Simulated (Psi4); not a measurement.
H2ClSi, charge +1, singlet, at a GFN2-xTB geometry (a state made from the parent by changing its charge); Psi4 1.11 with CCSD(T)/cc-pVDZ.

Psi4 was given this input:
```
memory 2 GB

molecule mol {
1 1
Si   -0.942696    0.010125   -0.027079
Cl    0.980993   -0.010537    0.028179
H    -1.725989    1.238659   -0.066547
H    -1.753149   -1.201289   -0.033390
}

set {
  basis cc-pvdz
  reference rhf
  freeze_core true
  mp2_type conv
  scf_type pk
  puream true
  d_convergence 1e-8
}

energy('ccsd(t)')
print_variables()
```

Predict the main parts of the log of this Psi4 run.


```
   => Loading Basis Set <=

    Name: CC-PVDZ
    Role: ORBITAL
    Keyword: BASIS

         ---------------------------------------------------------
                                   SCF
               by Justin Turney, Rob Parrish, Andy Simmonett
                          and Daniel G. A. Smith
                              RHF Reference
         ---------------------------------------------------------

  ==> Geometry <==

    Molecular point group: c1
    Full point group: C1

    Geometry (in Angstrom), charge = 1, multiplicity = 1:

       Center              X                  Y                   Z               Mass
    ------------   -----------------  -----------------  -----------------  -----------------
         SI          -1.010799498407     0.010856788057    -0.029035254615    27.976926534650
         CL           0.912889501593    -0.009805211943     0.026222745385    34.968852682000
         H           -1.794092498407     1.239390788057    -0.068503254615     1.007825032230
         H           -1.821252498407    -1.200557211943    -0.035346254615     1.007825032230

  Running in c1 symmetry.

  Rotational constants: A =      5.61754  B =      0.26187  C =      0.25021 [cm^-1]
  Rotational constants: A = 168409.62961  B =   7850.74965  C =   7501.07226 [MHz]
  Nuclear repulsion =   81.853888266073810

  Charge       = 1
  Multiplicity = 1
  Electrons    = 32
  Nalpha       = 16
  Nbeta        = 16

  ==> Algorithm <==

  SCF Algorithm Type is PK.
  DIIS enabled.
  MOM disabled.
  Fractional occupation disabled.
  Guess Type is SAD.
  Energy threshold   = 1.00e-08
  Density threshold  = 1.00e-08
  Integral threshold = 1.00e-12

  ==> Primary Basis <==

  Basis Set: CC-PVDZ
    Blend: CC-PVDZ
    Number of shells: 22
    Number of basis functions: 46
    Number of Cartesian functions: 48
    Spherical Harmonics?: true
    Max angular momentum: 2

  ==> Integral Setup <==

  Using in-core PK algorithm.
   Calculation information:
      Number of atoms:                   4
      Number of AO shells:              22
      Number of primitives:            110
      Number of atomic orbitals:        48
      Number of basis functions:        46

      Integral cutoff                 1.00e-12
      Number of threads:                 1

  Performing in-core PK
  Using 1169642 doubles for integral storage.
  We computed 32098 shell quartets total.
  Whereas there are 32131 unique shell quartets.

  ==> DiskJK: Disk-Based J/K Matrices <==

    J tasked:                  Yes
    K tasked:                  Yes
    wK tasked:                  No
    Schwarz Cutoff:          1E-12

  Minimum eigenvalue in the overlap matrix is 2.0296444570E-02.
  Reciprocal condition number of the overlap matrix is 5.8219137043E-03.
    Using symmetric orthogonalization.

  ==> Pre-Iterations <==

  SCF Guess: Superposition of Atomic Densities via on-the-fly atomic UHF (no occupation information).

   -------------------------
    Irrep   Nso     Nmo
   -------------------------
     A         46      46
   -------------------------
    Total      46      46
   -------------------------

  ==> Iterations <==

                        Total Energy        Delta E     RMS |[F,P]|

   @RHF iter SAD:  -749.35683367969136   -7.49357e+02   0.00000e+00
   @RHF iter   1:  -749.28366948311293    7.31642e-02   4.40442e-03 DIIS/ADIIS
   @RHF iter   2:  -749.31750436560094   -3.38349e-02   1.42963e-03 DIIS/ADIIS
   @RHF iter   3:  -749.32062548688486   -3.12112e-03   3.90784e-04 DIIS/ADIIS
   @RHF iter   4:  -749.32090983782268   -2.84351e-04   7.69305e-05 DIIS
   @RHF iter   5:  -749.32092944524243   -1.96074e-05   2.84861e-05 DIIS
   @RHF iter   6:  -749.32093246094439   -3.01570e-06   8.40960e-06 DIIS
   @RHF iter   7:  -749.32093283020674   -3.69262e-07   1.71083e-06 DIIS
   @RHF iter   8:  -749.32093284371842   -1.35117e-08   2.50550e-07 DIIS
   @RHF iter   9:  -749.32093284395239   -2.33968e-10   4.96058e-08 DIIS
[...]
  @RHF Final Energy:  -749.32093284396331
    Total Energy =                       -749.3209328439631918
[...]
     3        -0.243668226445298    8.085e-03    0.013093    0.037278    0.037278    0.146868
     4        -0.243658659918562    2.924e-03    0.014184    0.041341    0.041341    0.147285
     5        -0.243660535773679    9.061e-04    0.014491    0.042665    0.042665    0.147236
     6        -0.243662139174658    2.892e-04    0.014577    0.043073    0.043073    0.147197
     7        -0.243662660899941    8.183e-05    0.014585    0.043139    0.043139    0.147185
     8        -0.243663197196882    2.330e-05    0.014587    0.043156    0.043156    0.147184
     9        -0.243662949803019    6.460e-06    0.014587    0.043158    0.043158    0.147183
    10        -0.243662954526586    2.015e-06    0.014587    0.043158    0.043158    0.147182
    11        -0.243662981242404    5.868e-07    0.014587    0.043159    0.043159    0.147182
    12        -0.243663004884704    2.077e-07    0.014587    0.043159    0.043159    0.147182
    13        -0.243663005902306    6.656e-08    0.014587    0.043159    0.043159    0.147182

    Iterations converged.

    Largest TIA Amplitudes:
              4   0         0.0414746597
              1   1        -0.0142557649
              3   3        -0.0100852494
              4   7        -0.0084209194
              5   3         0.0073239594
              5  18        -0.0068107027
              2  16         0.0060870959
              4  21        -0.0059430676
              4   9        -0.0054523926
              2   2        -0.0054085156

    Largest TIjAb Amplitudes:
      4   4   0   0        -0.0395549252
      1   1   0   0        -0.0365719849
      4   4  13  13        -0.0306358746
      2   2   1   1        -0.0298708928
      4   4  17  17        -0.0284999914
      3   3   3   3        -0.0280712107
      5   5   3   3        -0.0277187335
      3   3   2   2        -0.0273553025
      2   2   6   6        -0.0245357138
      5   5  17  17        -0.0238320062

    SCF energy       (wfn)                    = -749.320932843963305
    Reference energy (file100)                = -749.320932843962282

    Opposite-spin MP2 correlation energy      =   -0.166812628778091
    Same-spin MP2 correlation energy          =   -0.047816012382913
    Singles MP2 correlation energy            =   -0.000000000000000
    MP2 correlation energy                    =   -0.214628641161005
      * MP2 total energy                      = -749.535561485123253

    Opposite-spin CCSD correlation energy     =   -0.197257373854034
    Same-spin CCSD correlation energy         =   -0.046405632048272
    Singles CCSD correlation energy           =    0.000000000000000
    CCSD correlation energy                   =   -0.243663005902306
      * CCSD total energy                     = -749.564595849864645

            **************************
            *                        *
            *        CCTRIPLES       *
            *                        *
            **************************

    Wave function   =    CCSD_T
    Reference wfn   =      RHF

    Nuclear Rep. energy (wfn)                =   81.853888266073810
    SCF energy          (wfn)                = -749.320932843963305
    Reference energy    (file100)            = -749.320932843962282
    CCSD energy         (file100)            =   -0.243663005902306
    Total CCSD energy   (file100)            = -749.564595849864645

    Number of ijk index combinations:               56
    Approx. words needed per explicit thread:          108000
    Number of threads for explicit ijk threading:    1

    MKL num_threads set to 1 for explicit threading.

    (T) energy                                =   -0.005917754380767
      * CCSD(T) total energy                  = -749.570513604245320

  Variable Map:
  ----------------------------------------------------------------------------
[...]
  Array Variable Map:
  ----------------------------------------------------------------------------
[...]
[...]
```
